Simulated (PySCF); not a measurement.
# Dipole response of Rn+ (radon, charge +1)

[Xe] 4f14 5d10 6s2 6p5, 2P determinant. All numbers are calculated (PySCF 2.14, a scalar-relativistic core potential, in def2-QZVPPD with the def2 core potential (60 electrons)). Coupled (time-dependent) response in atomic units; α is the mean over directions.

```csv
method,mean α (bohr³),"α xx, yy, zz",C₆ (like pair),S(−4)
wB97X,22.17,"20.79, 22.87, 22.87",226.2,76.00
```

S(−4) is the Cauchy moment in α(ω) = α(0) + S(−4) ω² + …

Spin-orbit coupling is absent.

α(iu) at wB97X:

```csv
u (hartree),α(iu) (bohr³)
0,22.17
0.0500,21.99
0.100,21.44
0.200,19.57
0.300,17.19
0.500,12.69
0.750,8.772
1.00,6.384
1.50,3.895
2.00,2.695
3.00,1.562
5.00,0.7284
```

A single London oscillator, α(iu) = α/(1 + u²/ω²), gives C₆ = (3/4) ω α². Matching the computed C₆ needs ω = 4 × 226.2 / (3 × 22.17²) = 0.614 hartree.

For an ion, C₆ is the dispersion term alone; charge-induced terms of lower order in 1/R come first.

The components differ because the open shell of this determinant is not spherical; for a pure term their mean is the scalar polarisability.

Energies and moments cover only the electrons outside the core potential. Spin-orbit coupling, absent here, splits the open shell strongly.
